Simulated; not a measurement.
Results of a calculation; reference values are marked as such.
Ir II, configuration [Xe] 4f14 5d7 6d1 (not the ground configuration). Level of theory: scalar-relativistic Kohn-Sham, PBE, spin-polarised, spherical densities, point nucleus; open shells are filled with parallel spins first (spin-orbit coupling, left out, can overturn this in heavy ions) (a radial shooting solver on a logarithmic mesh with Libxc functionals).

Local quantities along the radius. ELF = 1/(1 + alpha^2) is the electron localisation function; alpha = (tau - tau_W)/tau_unif compares the Pauli kinetic energy density with that of the uniform gas (summed over spins). tau is taken from the large components.

```
   r/bohr * ELF (the largest magnitude, 1, reaches the edge; | marks zero)
0.0007645 |                                                      *
 0.001061 |                                                      *
 0.001473 |                                                      *
 0.002045 |                                                      *
 0.002839 |                                                      *
 0.003941 |                                                      *
 0.005471 |                                                      *
 0.007534 |                                                     *
  0.01046 |                                                   *
  0.01452 |                                          *
  0.02016 |                       *
  0.02798 |                  *
  0.03884 |                                *
  0.05392 |                                        *
  0.07425 |                            *
   0.1031 |                   *
   0.1431 |                                    *
   0.1986 |                                *
   0.2757 |              *
   0.3828 |                                    *
   0.5314 |                                 *
   0.7318 |                 *
    1.016 |                              *
     1.41 |                                *
    1.958 |                 *
    2.718 |    *
    3.772 |*
    5.237 |   *
    7.212 |   *
    10.01 |*
     13.9 *
```

On this mesh the ELF has minima near r = 0.024, 0.10, 0.28, 0.73, 3.8 bohr, which separate the shells, and maxima near 0.054 (0.74), 0.17 (0.72), 0.45 (0.71), 1.2 (0.64).

Cost: the run behind this took 0.42 s on one thread (processor not recorded).
